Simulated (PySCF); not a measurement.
A species of formula C7H3F3O2 has this rotational fingerprint, computed with PBE0-D3(BJ)/def2-SVP geometry optimisation, gas phase in PySCF 2.14.0:

| Quantity | Value |
| --- | --- |
| Rotational constants | A = 1584, B = 737.8, C = 552.0 MHz |
| Dipole components | \|μa\| = 2.11 D, \|μb\| = 0.48 D, \|μc\| = 0.05 D |
| Inertial defect | -88.34 u·Å² |
| κ | -0.64 |

**Question.** Which structure is it? (One computed conformer of each.)
A. `O=C1C=CC(=O)C(C(F)(F)F)=C1`
B. `FC(F)(F)C1=CC=CC(=O)C1=O`
C. `[O:1]=[c:2]1[cH:3][c:4]([C:5]([F:6])=[C:7]([F:8])[F:9])[cH:10][cH:11][o:12]1` with C3–C4–C5–F6 -1°

**Answer.** A. It is O=C1C=CC(=O)C(C(F)(F)F)=C1, an asymmetric top. The candidates at the same level (rigid rotor, commonest isotopes):

```
                    SMILES  A (MHz)  B (MHz)  C (MHz)  μa (D)  μb (D)  μc (D)  Δ (u·Å²)  point group           rotor
O=C1C=CC(=O)C(C(F)(F)F)=C1     1584    737.8    552.0    2.11    0.48    0.05    -88.34            –  asymmetric top
    O=c1cc(C(F)=C(F)F)cco1     2118    542.1    431.7    3.38    2.98    0.07     -0.20      near Cs  asymmetric top
  O=C1C=CC=C(C(F)(F)F)C1=O     1741    722.1    560.2    0.94    5.44    0.01    -88.13            –  asymmetric top
```

`O=c1cc(C(F)=C(F)F)cco1` has A 34 % too high; `O=C1C=CC=C(C(F)(F)F)C1=O` has A 10 % too high. No structure here is proved a minimum.

Cost: 3 timed runs behind this (PBE0-D3(BJ)/def2-SVP geometry optimisation; inputs of 15 atoms) took 4 to 4.9 min of wall time each, on one thread of Arm Neoverse V1 (where recorded). Some hosts were shared with other jobs, which can slow a run.
